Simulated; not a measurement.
Mg₅S₄I₂ was relaxed with PBE-D4 (def2-SVP) in these states: charge +1 doublet, neutral singlet. The geometries follow in no particular order.

In the def2 sets I takes a core potential; there is no spin–orbit coupling.

A:

```csv
atom,x (Å),y (Å),z (Å)
Mg1,1.691,1.599,0.755
Mg2,-2.033,1.351,0.159
Mg3,0.218,1.139,-1.835
Mg4,1.760,-1.557,0.082
Mg5,-1.482,-1.772,-0.437
S6,-0.183,2.870,-0.045
S7,2.425,0.389,-1.226
S8,-1.952,0.098,-1.927
S9,0.243,-3.292,-0.154
I10,2.072,-0.252,2.700
I11,-2.758,-0.573,1.928
```

B:

```xyz
11

Mg   -0.032    0.279    2.454
Mg   -2.138   -1.182   -0.364
Mg   -1.401    1.753    0.139
Mg    2.242    0.854    0.297
Mg    0.266   -0.516   -2.347
S    -2.296    0.011    1.711
S     0.648    2.334    1.281
S    -1.786    0.645   -1.975
S     2.584    0.126   -1.997
I     2.232   -1.268    2.106
I    -0.318   -3.037   -1.306
```

Problem. Judge from the bond lengths which geometry belongs to which state (an estimate).

Solution. A is the neutral singlet (Mg4–Mg5 3.290 Å, Mg5–I11 2.943 Å, Mg4–I10 2.942 Å); B is the charge +1 doublet (Mg4–Mg5 3.574 Å, Mg5–I11 2.789 Å, Mg4–I10 2.789 Å).

At PBE-D4/def2-SVP the gap within one spin of the relaxed charge 1 doublet nearly closes, so an electron or hole may be smeared out by delocalisation error.

Time and hardware: of two timed runs behind this (PBE-D4/def2-SVP relaxation; inputs of 11 atoms), the shorter took 28 s of wall time and the longer 72 s, on one NVIDIA H100 GPU, with 2 threads of AMD EPYC 7R13. The hosts and some GPUs were shared with other jobs. The program was a development build.
